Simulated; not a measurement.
Results of a calculation; reference values are marked as such.
Polarisability of the astatine ion At5+, [Hg], at imaginary frequency. Level of theory: scalar-relativistic Kohn-Sham, LDA (Slater exchange, VWN5 correlation), spin-polarised, spherical densities, finite nucleus; Fermi nuclear charge, rms radius 5.5391 fm (a radial shooting solver on a logarithmic mesh with Libxc functionals). Response by self-consistent Sternheimer equations with the Hartree and adiabatic LDA kernel, the relativistic mass of each level held fixed and spin-orbit coupling left out.

w (hartree)  alpha1(iw) (bohr^3)  alpha2(iw) (bohr^5)
0.00266                    5.629                10.79
0.0143                     5.628                10.79
0.0360                     5.620                10.79
0.0697                     5.594                10.77
0.118                      5.528                10.72
0.186                      5.388                10.62
0.280                      5.122                10.41
0.413                      4.672                9.992
0.605                      4.020                9.232
0.892                      3.229                7.963
1.35                       2.409                6.147
2.12                       1.627                4.068
3.59                      0.9139                2.206
6.94                      0.3716               0.8655
17.5                     0.09321               0.1778

Static values: alpha1 = 5.630 bohr^3 (0.8342 angstrom^3; uncoupled 10.35), alpha2 = 10.79 bohr^5, alpha3 = 50.76 bohr^7. C6 = 28.10, C8 = 315.1, triple-dipole C9 = 105.5 atomic units. One-pole (London) frequency 4 C6 / (3 alpha1^2) = 1.182 hartree, against 2.553 for minus the highest occupied eigenvalue.

Run time: the calculation behind this took 1.3 s of wall time on one thread (processor not recorded).
